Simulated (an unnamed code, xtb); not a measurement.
## C5H3N3S: which of two isomers lies lower

Structure X is `N#C/C=C/c1ncns1`, a singlet and structure Y is `N#Cc1ncncc1S`, a singlet. Both are isolated molecules in the gas phase, relaxed with PBE0-D3(BJ)/def2-SVP; the shapes shown needn't be the lowest conformers.

X (Å):

```xyz
12

C    -0.7917   -1.2709   -1.5412
C    -1.1871   -0.4042   -0.4861
C    -0.3732   -0.0901    0.5406
C    -0.8009    0.7969    1.6048
C    -2.0249    2.1261    2.8072
N    -0.4851   -1.9763   -2.4101
N    -1.9782    1.3702    1.6863
N    -0.9801    2.1854    3.6007
S     0.2005    1.2349    2.9463
H    -2.1969    0.0177   -0.5227
H     0.6376   -0.5029    0.5917
H    -2.9274    2.6894    3.0586
```

Y (Å):

```yaml
atoms:
  - { symbol: C, position_ang: [-1.6271, -1.5461, 0.9352] }
  - { symbol: C, position_ang: [-1.1085, -0.2184, 0.7302] }
  - { symbol: C, position_ang: [0.1399, 1.2060, -0.5098] }
  - { symbol: C, position_ang: [-0.8666, 2.0592, 1.3330] }
  - { symbol: C, position_ang: [-1.4324, 0.8075, 1.6395] }
  - { symbol: N, position_ang: [-2.0737, -2.5932, 1.1523] }
  - { symbol: N, position_ang: [-0.3299, -0.0174, -0.3326] }
  - { symbol: N, position_ang: [-0.0956, 2.2553, 0.2795] }
  - { symbol: S, position_ang: [-2.4403, 0.6490, 3.0580] }
  - { symbol: H, position_ang: [0.7795, 1.3717, -1.3829] }
  - { symbol: H, position_ang: [-1.0612, 2.9210, 1.9827] }
  - { symbol: H, position_ang: [-2.7119, -0.6664, 2.9036] }
```

Estimate which is lower in electronic energy at CCSD(T)/def2-SVP + ΔMP2/def2-TZVPP, and by roughly how much.

The CCSD(T)/def2-SVP + ΔMP2/def2-TZVPP calculation puts structure Y lower, by 0.150 eV.

How the difference moves with the method:

```tsv
level	geometry	E(Y) − E(X) (eV)	departure from the last row (eV)	job, with rough time for the two
GFN2-xTB	GFN2-xTB	−0.185	−0.035	optimisation
HF/STO-3G	GFN2-xTB	−0.640	−0.489	single point, 0.48 s
r2SCAN-D4/def2-SVP	GFN2-xTB	−0.411	−0.261	single point, 4.1 s
PBE0-D3(BJ)/def2-SVP	PBE0-D3(BJ)/def2-SVP	−0.483	−0.332	optimisation, 38 s
HF/def2-SVP	PBE0-D3(BJ)/def2-SVP	−0.684	−0.534	part of the CCSD(T) run
MP2/def2-SVP	PBE0-D3(BJ)/def2-SVP	−0.465	−0.315	part of the CCSD(T) run
CCSD(T)/def2-SVP	PBE0-D3(BJ)/def2-SVP	−0.422	−0.272	single point
CCSD(T)/def2-SVP + ΔMP2/def2-TZVPP	PBE0-D3(BJ)/def2-SVP	−0.150		single point, 94 s
```

As drawn, Y has 1 C∷N, 2 C∷C, 1 C–S, 1 S–H in place of 1 C–C, 1 C=C, 1 N∷S, 1 C∷S, 1 C–H (∷ is an aromatic bond). Structure X has a 5-membered ring (with an aromatic ring), Y a 6-membered ring (with an aromatic ring).

The levels shown agree on the order. The largest departure from CCSD(T)/def2-SVP + ΔMP2/def2-TZVPP is that of HF/def2-SVP, 0.534 eV. The last row adds to CCSD(T) the change of the MP2 difference between the two basis sets, here +0.272 eV, a large step that makes the value less sure.

With thermal terms from frequencies at re-optimised GFN2-xTB minima (ideal gas, soft modes damped towards free rotors, one conformer each, 298.15 K, 1 atm): on the last row, ΔE + ΔZPE = −0.210, ΔH = −0.210, ΔG = −0.193 eV.

The correlated steps freeze 13 core orbitals. Programs: unnamed code, xtb 6.7.1; the last row on 4 threads of Arm Neoverse V1 on a shared host.

Wall times with 12 atoms in the input: unnamed code (10 runs), 0.24 to 35 s each. They ran on 4 threads of Arm Neoverse V1. The machines were shared with other jobs. The unnamed code was a development build.
